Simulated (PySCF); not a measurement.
Method: TPSSh-D3(BJ)/def2-TZVP // TPSS-D3(BJ)/def2-SVP run with PySCF 2.14.0. Isolated molecules, 0 K electronic values unless said otherwise. One relaxed conformer stands for a flexible species; it need not be the lowest. 

Reference species: [Mo(=O)2(CH3)2] (neutral, multiplicity 1).

The coordination number is 4. The charge on the central atom (Mulliken) is 1.46 e.

Changed species: [Nb(=O)(CH3)3] (M = Nb, oxo; the reference has M = Mo, dioxo).

Problem. Give the shifts of the coordination number and charge on the central atom (Mulliken).

Solution. the coordination number hardly moves; the charge on the central atom (Mulliken) falls by 0.07 e, to 1.39 e.
